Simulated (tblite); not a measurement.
Species: C5H13B2N.
Atom-mapped SMILES: `[CH3:1][B:2]([CH3:3])[NH:4][BH:5][CH:6]1[CH2:7][CH2:8]1` (hydrogens: H9, H10, H11 on C1; H12, H13, H14 on C3; H15 on N4; H16 on B5; H17 on C6; H18, H19 on C7; H20, H21 on C8)

Computed with GFN2-xTB (tblite), gas phase: L-BFGS steps from a force-field or distance-geometry start until the largest atomic force falls under 0.01 eV/Å.

Step 136: E = -619.0060 eV
```
atom  x, y, z in Å  |  force x, y, z in eV/Å
C1     -2.3950   -1.1609    0.9236   -0.003  -0.022   0.002
B2     -1.7070   -0.0345    0.0490    0.003   0.023   0.020
C3     -2.5943    0.9037   -0.8708    0.022  -0.009   0.005
N4     -0.2973    0.1292    0.0731    0.005   0.078  -0.042
B5      0.6498   -0.3923    0.9757    0.064  -0.034   0.092
C6      2.1827   -0.1662    0.7670   -0.034  -0.034   0.007
C7      2.7821   -0.3304   -0.6165   -0.031   0.056  -0.046
C8      2.7620    1.0141    0.0175    0.006  -0.026  -0.014
H9     -1.9191   -2.1253    0.7621    0.008  -0.011   0.036
H10    -2.2920   -0.9403    1.9834    0.009  -0.010   0.025
H11    -3.4560   -1.2805    0.7222   -0.022   0.035  -0.029
H12    -2.9423    0.3493   -1.7413   -0.031   0.015  -0.018
H13    -3.4853    1.2313   -0.3386   -0.012   0.010  -0.048
H14    -2.0802    1.7913   -1.2355    0.016  -0.019  -0.009
H15     0.0770    0.7556   -0.6319   -0.051  -0.030   0.039
H16     0.2705   -1.0122    1.8977    0.053  -0.001  -0.063
H17     2.8233   -0.5371    1.5587    0.045   0.006   0.042
H18     2.1070   -0.5267   -1.4374    0.014   0.005   0.003
H19     3.7251   -0.8484   -0.7009    0.019  -0.006  -0.011
H20     3.6968    1.4352    0.3599   -0.025  -0.045   0.053
H21     2.0831    1.7621   -0.3626   -0.053   0.018  -0.044
```

Step 137: E = -619.0066 eV
```
atom  x, y, z in Å  |  force x, y, z in eV/Å
C1     -2.3953   -1.1638    0.9205   -0.009   0.002   0.024
B2     -1.7044   -0.0380    0.0451    0.007  -0.003   0.040
C3     -2.5908    0.9052   -0.8696   -0.009  -0.002   0.009
N4     -0.2942    0.1256    0.0708   -0.004  -0.016   0.089
B5      0.6517   -0.3942    0.9806    0.000   0.024  -0.054
C6      2.1823   -0.1651    0.7706    0.006  -0.026  -0.030
C7      2.7808   -0.3296   -0.6154    0.030  -0.022   0.007
C8      2.7561    1.0142    0.0141   -0.015   0.029   0.007
H9     -1.9218   -2.1306    0.7637   -0.001   0.004   0.031
H10    -2.2901   -0.9378    1.9803   -0.004  -0.025  -0.011
H11    -3.4581   -1.2798    0.7200    0.021   0.033  -0.020
H12    -2.9457    0.3600   -1.7427   -0.019  -0.006  -0.029
H13    -3.4804    1.2341   -0.3352    0.000   0.008  -0.036
H14    -2.0747    1.7925   -1.2300    0.030   0.005  -0.019
H15     0.0796    0.7505   -0.6327   -0.014   0.016  -0.009
H16     0.2726   -1.0148    1.8986    0.028  -0.023  -0.015
H17     2.8247   -0.5310    1.5637    0.046   0.015   0.021
H18     2.1071   -0.5329   -1.4329   -0.037  -0.003  -0.044
H19     3.7270   -0.8442   -0.7013   -0.010   0.008   0.005
H20     3.6898    1.4369    0.3551   -0.008  -0.019   0.055
H21     2.0748    1.7596   -0.3691   -0.034   0.002  -0.021
```

Step 138: E = -619.0074 eV
```
atom  x, y, z in Å  |  force x, y, z in eV/Å
C1     -2.3958   -1.1610    0.9240   -0.007   0.006   0.015
B2     -1.7049   -0.0376    0.0464   -0.003   0.011   0.031
C3     -2.5916    0.9027   -0.8719    0.002  -0.009  -0.009
N4     -0.2950    0.1256    0.0713    0.002   0.009   0.043
B5      0.6517   -0.3956    0.9783    0.019   0.018  -0.026
C6      2.1829   -0.1687    0.7684    0.008  -0.019  -0.022
C7      2.7814   -0.3270   -0.6181    0.006   0.010   0.008
C8      2.7580    1.0146    0.0183   -0.018  -0.003   0.004
H9     -1.9228   -2.1276    0.7666   -0.001  -0.008   0.031
H10    -2.2892   -0.9350    1.9832   -0.002  -0.020   0.004
H11    -3.4585   -1.2755    0.7244    0.010   0.027  -0.020
H12    -2.9456    0.3532   -1.7436   -0.011   0.009  -0.012
H13    -3.4818    1.2329   -0.3396   -0.003   0.010  -0.034
H14    -2.0754    1.7894   -1.2354    0.020  -0.011  -0.015
H15     0.0783    0.7487   -0.6348   -0.020   0.004   0.010
H16     0.2726   -1.0146    1.8974    0.028  -0.028  -0.012
H17     2.8250   -0.5382    1.5610    0.035   0.017   0.005
H18     2.1070   -0.5248   -1.4374   -0.018  -0.002  -0.024
H19     3.7266   -0.8421   -0.7055    0.000   0.003  -0.002
H20     3.6917    1.4352    0.3621   -0.013  -0.024   0.051
H21     2.0767    1.7621   -0.3608   -0.032   0.001  -0.024
```

Step 139: E = -619.0096 eV
```
atom  x, y, z in Å  |  force x, y, z in eV/Å
C1     -2.4044   -1.1480    0.9419    0.011   0.017  -0.004
B2     -1.7075   -0.0408    0.0502   -0.026   0.050   0.003
C3     -2.5898    0.8921   -0.8826    0.017  -0.013  -0.026
N4     -0.2966    0.1147    0.0686   -0.004   0.054  -0.061
B5      0.6536   -0.4093    0.9676    0.039  -0.001   0.069
C6      2.1859   -0.1865    0.7576    0.015   0.032  -0.039
C7      2.7881   -0.3113   -0.6308   -0.073   0.075   0.009
C8      2.7601    1.0175    0.0354   -0.030  -0.060   0.023
H9     -1.9386   -2.1176    0.7838   -0.020  -0.029   0.044
H10    -2.2874   -0.9172    1.9984   -0.002  -0.023   0.017
H11    -3.4692   -1.2517    0.7490    0.008   0.011  -0.016
H12    -2.9444    0.3313   -1.7485    0.012   0.036   0.020
H13    -3.4810    1.2320   -0.3575    0.014   0.012  -0.038
H14    -2.0669    1.7726   -1.2558   -0.016  -0.052  -0.003
H15     0.0735    0.7292   -0.6488   -0.023  -0.023   0.054
H16     0.2754   -1.0192    1.8950    0.037  -0.024  -0.042
H17     2.8252   -0.5668    1.5488    0.027   0.012  -0.045
H18     2.1145   -0.4874   -1.4589    0.032  -0.008   0.039
H19     3.7337   -0.8218   -0.7273    0.026  -0.010  -0.013
H20     3.6913    1.4333    0.3939   -0.032  -0.038   0.034
H21     2.0756    1.7718   -0.3258   -0.015  -0.018  -0.026
```

**Question.** Estimate the geometry and energy of step 140. (The exact step hangs on the optimiser's Hessian estimate; all steps are aligned on step 139, rigid shifts and turns removed.)

**Answer.** E = -619.0110 eV, largest force 0.093 eV/Å
```
atom  x, y, z in Å  |  force x, y, z in eV/Å
C1     -2.4081   -1.1399    0.9515    0.016   0.026  -0.006
B2     -1.7087   -0.0415    0.0524   -0.031   0.061  -0.013
C3     -2.5891    0.8863   -0.8881    0.019  -0.016  -0.045
N4     -0.2973    0.1095    0.0672    0.000   0.045  -0.066
B5      0.6556   -0.4175    0.9620    0.033   0.011   0.047
C6      2.1877   -0.1964    0.7517    0.030   0.040   0.001
C7      2.7918   -0.3027   -0.6367   -0.059   0.070   0.003
C8      2.7591    1.0182    0.0447   -0.036  -0.060   0.021
H9     -1.9460   -2.1112    0.7952   -0.034  -0.041   0.044
H10    -2.2858   -0.9057    2.0062   -0.005  -0.021   0.029
H11    -3.4739   -1.2365    0.7612    0.008  -0.007  -0.010
H12    -2.9455    0.3203   -1.7510    0.037   0.046   0.034
H13    -3.4816    1.2312   -0.3689    0.015   0.018  -0.021
H14    -2.0635    1.7638   -1.2661   -0.027  -0.066  -0.005
H15     0.0700    0.7192   -0.6552   -0.003  -0.009   0.051
H16     0.2796   -1.0270    1.8885    0.018  -0.044  -0.009
H17     2.8276   -0.5805    1.5428   -0.002   0.014  -0.092
H18     2.1199   -0.4684   -1.4686    0.038  -0.018   0.048
H19     3.7394   -0.8093   -0.7377    0.013  -0.005  -0.017
H20     3.6879    1.4309    0.4118   -0.025  -0.026   0.028
H21     2.0720    1.7739   -0.3086   -0.005  -0.017  -0.022
```

The energy changes by -0.0014 eV. The first-order estimate −F·Δx gives -0.0019 eV and the mean of the old and new forces, exact on a quadratic surface, -0.0014 eV. The step makes an angle of 83° with the force vector and moves no atom by more than 0.022 Å.

What follows is the cost of the whole relaxation. The run took 1.3 s wall on an Arm Neoverse V1 with one thread, shared host with 32 logical CPUs at a one-minute load of 15.
